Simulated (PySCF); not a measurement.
**Radial density of Np (neptunium, neutral)**

B97-3, [Rn] 5f5 6d1 7s1, one real determinant (an excited configuration). All numbers are calculated (PySCF 2.14, the spin-free X2C one-electron Hamiltonian (Gaussian nucleus), in cc-pVDZ-X2C (9s8p6d4f1g, 100 functions)).

| r (bohr) | 4πr²ρ (e/bohr) | 4πr²(ρα − ρβ) |
| --- | --- | --- |
| 0.0110 | 132.2 | 0.0010 |
| 0.0184 | 118.6 | 0.0014 |
| 0.0310 | 165.9 | 0.0052 |
| 0.0521 | 169.6 | 0.0060 |
| 0.0877 | 153.5 | 0.0736 |
| 0.147 | 151.7 | 0.4538 |
| 0.248 | 119.7 | 0.8767 |
| 0.417 | 74.55 | 0.0200 |
| 0.702 | 38.76 | 2.1910 |
| 1.18 | 15.87 | 3.8154 |
| 1.99 | 6.040 | 1.6323 |
| 3.34 | 1.078 | 0.7487 |
| 5.62 | 0.2410 | 0.2376 |
| 9.45 | 0.006555 | 0.0064 |

Densities and radii are taken from the X2C orbitals without a picture-change correction, which distorts them close to the nucleus.

⟨L²⟩ = 30.14 against 56 for a pure K term, so this real determinant mixes terms. Spin-orbit coupling, absent here, splits the open shell strongly.
